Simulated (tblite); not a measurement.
Species: C₅H₉O₂ (charge -1).
SMILES with atom numbers: `[CH2:1]=[C:2]([O-:3])[O:4][CH:5]([CH3:6])[CH3:7]` (hydrogens: H8, H9 on C1; H10 on C5; H11, H12, H13 on C6; H14, H15, H16 on C7)
Bond orders are those of one Lewis drawing.

Computed with GFN2-xTB (tblite), gas phase: Langevin dynamics at 600 K from the optimised GFN2-xTB geometry, time step 0.5 fs, friction 0.01 fs⁻¹, 2000 steps.

Start geometry:
```
atom  x, y, z in Å
C1      2.765    0.056   -0.979
C2      1.574    0.620   -0.692
O3      1.171    1.794   -0.808
O4      0.629   -0.373   -0.153
C5     -0.624    0.131    0.188
C6     -1.723   -0.552   -0.639
C7     -0.891   -0.058    1.687
H8      2.939   -0.993   -0.811
H9      3.567    0.648   -1.385
H10    -0.611    1.212   -0.047
H11    -1.738   -1.620   -0.427
H12    -1.518   -0.413   -1.698
H13    -2.698   -0.126   -0.404
H14    -1.853    0.373    1.963
H15    -0.891   -1.119    1.935
H16    -0.105    0.430    2.259
```

The statistics below take the 31 frames saved every 25 fs from 250 to 1000 fs; their kinetic temperature (all 3N coordinates) averages 578 K.

**Question.** How do the bond lengths spread?

**Answer.** 
```json
{"bond": "C1=C2", "start (Å)": "1.349", "mean (Å)": "1.350", "standard deviation (Å)": "0.035", "shortest (Å)": "1.279", "longest (Å)": "1.425"}
{"bond": "C2–O3", "start (Å)": "1.247", "mean (Å)": "1.245", "standard deviation (Å)": "0.033", "shortest (Å)": "1.167", "longest (Å)": "1.319"}
{"bond": "C2–O4", "start (Å)": "1.473", "mean (Å)": "1.490", "standard deviation (Å)": "0.053", "shortest (Å)": "1.397", "longest (Å)": "1.587"}
{"bond": "O4–C5", "start (Å)": "1.392", "mean (Å)": "1.401", "standard deviation (Å)": "0.041", "shortest (Å)": "1.347", "longest (Å)": "1.540"}
{"bond": "C5–C6", "start (Å)": "1.535", "mean (Å)": "1.544", "standard deviation (Å)": "0.053", "shortest (Å)": "1.412", "longest (Å)": "1.633"}
{"bond": "C5–C7", "start (Å)": "1.535", "mean (Å)": "1.561", "standard deviation (Å)": "0.048", "shortest (Å)": "1.484", "longest (Å)": "1.681"}
{"bond": "C1–H8", "start (Å)": "1.076", "mean (Å)": "1.082", "standard deviation (Å)": "0.049", "shortest (Å)": "0.984", "longest (Å)": "1.226"}
{"bond": "C1–H9", "start (Å)": "1.077", "mean (Å)": "1.087", "standard deviation (Å)": "0.048", "shortest (Å)": "0.992", "longest (Å)": "1.173"}
{"bond": "C5–H10", "start (Å)": "1.107", "mean (Å)": "1.117", "standard deviation (Å)": "0.040", "shortest (Å)": "1.034", "longest (Å)": "1.222"}
{"bond": "C6–H11", "start (Å)": "1.090", "mean (Å)": "1.095", "standard deviation (Å)": "0.033", "shortest (Å)": "1.011", "longest (Å)": "1.165"}
{"bond": "C6–H12", "start (Å)": "1.087", "mean (Å)": "1.104", "standard deviation (Å)": "0.050", "shortest (Å)": "1.016", "longest (Å)": "1.220"}
{"bond": "C6–H13", "start (Å)": "1.090", "mean (Å)": "1.097", "standard deviation (Å)": "0.033", "shortest (Å)": "1.028", "longest (Å)": "1.156"}
{"bond": "C7–H14", "start (Å)": "1.090", "mean (Å)": "1.102", "standard deviation (Å)": "0.042", "shortest (Å)": "1.015", "longest (Å)": "1.200"}
{"bond": "C7–H15", "start (Å)": "1.090", "mean (Å)": "1.092", "standard deviation (Å)": "0.040", "shortest (Å)": "1.033", "longest (Å)": "1.185"}
{"bond": "C7–H16", "start (Å)": "1.087", "mean (Å)": "1.096", "standard deviation (Å)": "0.035", "shortest (Å)": "1.021", "longest (Å)": "1.179"}
```

**Question.** Give the same statistics for bond angles, one of each kind among heavy atoms.

**Answer.** 
| angle | start (°) | mean (°) | standard deviation (°) | smallest (°) | largest (°) |
| --- | --- | --- | --- | --- | --- |
| C1–C2–O3 | 131.3 | 131.3 | 5.1 | 121.7 | 141.6 |
| C1–C2–O4 | 111.3 | 110.8 | 5.4 | 101.4 | 122.6 |
| O3–C2–O4 | 117.5 | 117.3 | 3.8 | 110.5 | 125.8 |
| C2–O4–C5 | 115.0 | 116.1 | 4.5 | 106.6 | 124.5 |
| O4–C5–C6 | 110.6 | 109.3 | 4.7 | 99.7 | 117.8 |
| C6–C5–C7 | 110.3 | 111.0 | 3.9 | 101.9 | 117.2 |

The run is classical and short, so these are rough statistics of one trajectory.

The cost below is that of the whole dynamics run. On an Arm Neoverse V1 with one thread, no GPU, shared host with 32 logical CPUs at a one-minute load of 7.6, this took 9.6 s and 0.24 GiB of memory at its peak.
